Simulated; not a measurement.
C2H6BFSe can be A, `C[Se]B(C)F`, or B, `CB[Se]CF`.

Program: an electronic-structure code. Geometries: PBE0-D4/def2-TZVP. ΔE: electronic, gas phase. CCSD(T)/CBS adds triple-zeta CCSD(T) − MP2 to the extrapolated MP2 energy (def2 sets, frozen cores). Functionals use def2-TZVPP. B3LYP here is the variant with VWN-RPA as its local correlation; programs differ in this. For Se outer-core shells are correlated without core-valence functions, which leaves a few kJ/mol of doubt a bond. Scalar relativity is left out up to krypton. One conformer a species, not always the lowest.

Which isomer does CCSD(T)/CBS put lower? Give the gap. (An estimate is asked.)

The calculation gave: A, by 219.1 kJ/mol.

Give E(B) − E(A) in kJ/mol with B2PLYP, ωB97M-V, r2SCAN-D4, PBE-D4, HF/def2-TZVPP, CCSD/def2-TZVPP, B3LYP. (An estimate is asked.)

Computed: B2PLYP 218.2, ωB97M-V 218.3, r2SCAN-D4 217.7, PBE-D4 208.5, HF/def2-TZVPP 220.5, CCSD/def2-TZVPP 220.5, B3LYP 212.9. None reverses the order clearly.

Largest T1 diagnostic: 0.012.

From PBE to PBE0 (25 % exact exchange), in def2-TZVPP and without D4, E(B) − E(A) moves by +6.1 kJ/mol.

Wall-clock times of runs on species here (11 atoms): PBE-D4/def2-TZVPP single point (2 runs), 2.8 to 4.6 s each; CCSD(T)/def2-TZVPP single point (2 runs), 5.4 to 8.1 min each. They ran on 4 threads of Arm Neoverse V1 (where recorded). Some hosts were shared, and the program was a development build.
